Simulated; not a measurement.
`OCSP` + `O=C=N[SiH3]` → `O=C=NP` + `OCS[SiH3]`  (redistribution)

Program: an electronic-structure code. Geometries: PBE0-D4/def2-TZVP. ΔE: electronic, gas phase. CCSD(T)/CBS is the MP2 limit (def2-TZVPP, def2-QZVPP) plus CCSD(T) − MP2 in def2-TZVPP, frozen cores. Functionals use def2-TZVPP. Each species was taken in one conformer, which may not be the lowest.

```
      species  ωB97X-V energy (Eh)
       `OCSP`           -855.79811
`O=C=N[SiH3]`           -459.38923
     `O=C=NP`           -510.60884
  `OCS[SiH3]`           -804.55866
```

Work out ΔE.

ΔE = (-510.60884) + (-804.55866) − (-855.79811) − (-459.38923) = 0.01984 Eh = +52.1 kJ/mol. CCSD(T)/CBS gives +55.3 kJ/mol.

Largest T1 diagnostic among the species: 0.017.

At CCSD(T), def2-SVP lies −7.0 kJ/mol from the extrapolated value and def2-TZVPP −2.2 kJ/mol. From BLYP to BHLYP (50 % exact exchange), in def2-TZVPP and without D4, ΔE moves by +4.7 kJ/mol. In def2-TZVPP, CCSD(T) changes the Hartree–Fock value by −5.3 kJ/mol (the triples alone add −0.8 kJ/mol) and MP2 changes it by −3.3 kJ/mol.

Wall times of runs on species here: PBE0-D4/def2-TZVP vibrational analysis (4 runs), 55 s to 4.5 min each. They ran on 2 threads of Arm Neoverse V1 or Intel Xeon Platinum 8259CL (where recorded). Some shared hosts; development build.
